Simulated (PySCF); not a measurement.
Input and output of a TDDFT job on `C[C@@H](Br)[Si@H](C)F`.

Theory: PySCF 2.14.0, density-fitted response routines, TDDFT CAM-B3LYP/def2-SVPD, vertical, gas phase, core orbitals frozen in the response.

Input of the driver that calls PySCF (job settings, then Cartesian coordinates in Å):

```
{"job": {"kind": "uv", "xc": "CAM-B3LYP", "basis": "def2-SVPD", "nstates": 8, "ntriplets": 3}, "charge": 0, "multiplicity": 1}
C     -2.1566     0.1530    -0.2088
C     -0.7901    -0.4985    -0.2564
Br    -0.4280    -1.1370    -2.0982
Si     0.6537     0.6639     0.2108
C      2.2677    -0.3017     0.3614
F      0.2529     1.2465     1.6691
H     -2.9410    -0.5431    -0.5039
H     -2.3519     0.4880     0.8088
H     -2.1994     1.0181    -0.8681
H     -0.7909    -1.4131     0.3388
H      0.6682     1.8230    -0.6673
H      2.1926    -1.0769     1.1209
H      2.5394    -0.7789    -0.5750
H      3.0829     0.3564     0.6457
```

The self-consistent field part of the output:

```
coarse grid: 54360 points
cycle   1  E = -3082.1229694650  dE = -7.078e-01  |g| = 5.779e-01  |ddm| = 4.918e+00
cycle   2  E = -3082.1037707565  dE =  1.920e-02  |g| = 7.218e-01  |ddm| = 1.465e+00
cycle   3  E = -3082.1902009868  dE = -8.643e-02  |g| = 6.808e-02  |ddm| = 6.324e-01
cycle   4  E = -3082.1910276080  dE = -8.266e-04  |g| = 2.303e-02  |ddm| = 1.212e-01
cycle   5  E = -3082.1911585121  dE = -1.309e-04  |g| = 5.693e-03  |ddm| = 3.836e-02
cycle   6  E = -3082.1911665888  dE = -8.077e-06  |g| = 9.530e-04  |ddm| = 1.102e-02
final grid: 113208 points
cycle   7  E = -3082.1911040529  dE = -1.881e-07  |g| = 1.019e-03  |ddm| = 5.014e-03
cycle   8  E = -3082.1911039606  dE =  9.230e-08  |g| = 1.187e-03  |ddm| = 2.739e-03
cycle   9  E = -3082.1911043257  dE = -3.651e-07  |g| = 7.446e-05  |ddm| = 1.523e-03
cycle  10  E = -3082.1911043276  dE = -1.910e-09  |g| = 2.576e-05  |ddm| = 1.704e-04
cycle  11  E = -3082.1911043280  dE = -3.638e-10  |g| = 1.156e-05  |ddm| = 9.264e-05
converged SCF energy = -3082.1911043280
```

Task: What follows in the output?

Result: 
```
Static polarisability (au): isotropic 82.847, principal 70.928 87.143 90.470

Singlet excitations
state   eV       nm        f      main configurations
  1   5.8089    213.4   0.00553   H->L 0.91
  2   6.0313    205.6   0.00159   H-1->L 0.91
  3   7.4635    166.1   0.04481   H->L+1 0.40, H->L+2 0.36, H->L+3 0.15
  4   7.6618    161.8   0.04764   H-2->L 0.69
  5   7.6845    161.3   0.06030   H-1->L+1 0.45, H-1->L+2 0.30, H-1->L+3 0.11
  6   7.8619    157.7   0.01287   H->L+1 0.38, H->L+3 0.28
  7   8.0868    153.3   0.00228   H->L+2 0.49, H->L+3 0.30, H->L+1 0.08
  8   8.2667    150.0   0.03051   H->L+4 0.69, H->L+3 0.11

Triplet excitations (Tamm-Dancoff, eV): 5.1787 5.3908 6.6619
```

The SCF starts on a coarse grid; the energy jumps when the final grid takes over, and dE counts afresh there. The run used 212 basis functions and 11 SCF iterations for the ground state.

On one thread of an Arm Neoverse N1, on a shared host, this took 88 s of wall time and 0.95 GiB of memory at its peak.

Task: What transition dipole does the oscillator strength of state 5, the strongest, imply?

Result: From f = (2/3)·ΔE·|μ|² in atomic units, ΔE = 0.2824 Eh and f = 0.0603 give |μ| = 0.57 au (1.44 D).

Isolated species at its GFN2-xTB geometry (one conformer only). Relativistic effects, spin–orbit coupling among them, are left out although an element past zinc is present.
